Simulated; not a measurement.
Q: The rutherfordium ion Rf4+, [Rn] 5f14. Calculated with a radial shooting solver on a logarithmic mesh with Libxc functionals: non-relativistic Kohn-Sham, LDA (Slater exchange, Perdew-Wang correlation), spin-polarised, spherical densities, point nucleus. Every spin shell is full or empty, so the densities are truly spherical. Functionals are evaluated on that one density, not self-consistently. Rank these orbital-free kinetic functionals by their error against the exact value of the orbitals, and give that value: Thomas-Fermi, TF + vW, TF + vW/9, TF + vW/5, LC94, Perdew 92, Pearson, LKT, PG1, DePristo-Kress.

A: Exact: 34319.1 hartree. From best to worst, with 100 (|E| - |E exact|)/|E exact| (equal figures are ties): LC94 +0.04, DePristo-Kress -0.20, Perdew 92 -0.62, TF + vW/9 -0.63, Pearson -0.76, TF + vW/5 +2.25, Thomas-Fermi -4.23, PG1 +11.21, LKT +14.42, TF + vW +28.15.

Cost: the run behind this took 0.36 s of wall time on one thread (processor not recorded).
